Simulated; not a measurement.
Reactions of F₂H₆N₂SSi₂, SMILES `N[SiH](F)S[SiH](N)F`.

Program: an electronic-structure code. Geometries: PBE0-D4/def2-TZVP. ΔE: electronic, gas phase. CCSD(T)/CBS is the MP2 limit (def2-TZVPP, def2-QZVPP) plus CCSD(T) − MP2 in def2-TZVPP, frozen cores. This one scheme is used for every species, atoms too. DFT in def2-TZVPP. No spin–orbit coupling; open shells (•) take unrestricted orbitals. Spin–orbit coupling would lower the free atoms: a little for F, S, Si. Each species was taken in one conformer, which may not be the lowest.

```json
{"reaction": "`N[Si@@H](F)S[Si@@H](N)F` + CH₃OH → `CO[SiH](N)F` + `N[SiH](F)S`", "CCSD(T)/CBS(def2) (kJ/mol)": "?"}
{"reaction": "`N[Si@@H](F)S[Si@@H](N)F` + H–F → `N[SiH](F)F` + `N[SiH](F)S`", "CCSD(T)/CBS(def2) (kJ/mol)": "-83"}
{"reaction": "`N[Si@@H](F)S[Si@@H](N)F` + H₂O → `N[Si@H](F)S[Si@@H](N)O` + H–F", "CCSD(T)/CBS(def2) (kJ/mol)": "37"}
{"reaction": "`N[Si@@H](F)S[Si@@H](N)F` + HCl → `N[SiH](F)Cl` + `N[SiH](F)S`", "CCSD(T)/CBS(def2) (kJ/mol)": "-34"}
{"reaction": "`N[Si@@H](F)S[Si@@H](N)F` + `CBO` → `CBO[SiH](N)F` + `N[SiH](F)S`", "CCSD(T)/CBS(def2) (kJ/mol)": "-38"}
{"reaction": "`N[Si@@H](F)S[Si@@H](N)F` + H₂O → `N[SiH](O)F` + `N[SiH](F)S`", "CCSD(T)/CBS(def2) (kJ/mol)": "-42"}
{"reaction": "`N[Si@@H](F)S[Si@@H](N)F` → 2 F• + 6 H• + 2 N• + S• + 2 Si•", "CCSD(T)/CBS(def2) (kJ/mol)": "?"}
{"reaction": "`N[Si@@H](F)S[Si@@H](N)F` + HCl → `N[Si@H](F)S[Si@@H](N)Cl` + H–F", "CCSD(T)/CBS(def2) (kJ/mol)": "?"}
{"reaction": "`N[Si@@H](F)S[Si@@H](N)F` + `N[SiH2]N` → `N[SiH2]N[SiH](N)F` + `N[SiH](F)S`", "CCSD(T)/CBS(def2) (kJ/mol)": "-13"}
{"reaction": "`N[Si@@H](F)S[Si@@H](N)F` + CH₃SH → `CS[SiH](N)F` + `N[SiH](F)S`", "CCSD(T)/CBS(def2) (kJ/mol)": "5"}
```

Task: Fill in the missing values. (Best estimate.)

Result: the program gave: `N[Si@@H](F)S[Si@@H](N)F` + CH₃OH → `CO[SiH](N)F` + `N[SiH](F)S`: -44.4 kJ/mol; `N[Si@@H](F)S[Si@@H](N)F` → 2 F• + 6 H• + 2 N• + S• + 2 Si•: +4841.9 kJ/mol; `N[Si@@H](F)S[Si@@H](N)F` + HCl → `N[Si@H](F)S[Si@@H](N)Cl` + H–F: +47.6 kJ/mol.

Largest T1 diagnostic: 0.012, for `CBO`.

Wall-clock times of runs on species here (2 to 14 atoms): PBE0-D4/def2-TZVPP single point (18 runs), 0.15 to 19 s each on 2 to 4 threads, plus one NVIDIA H100 GPU for 5 of the runs; PBE0-D4/def2-TZVP vibrational analysis (13 runs), 0.8 s to 3.3 min each on 2 to 4 threads, plus one NVIDIA H100 GPU for one of the runs. They ran on various AMD EPYC, Arm Neoverse and Intel Xeon processors (where recorded). Some hosts and some GPUs were shared, so the times are rough. The program was a development build.
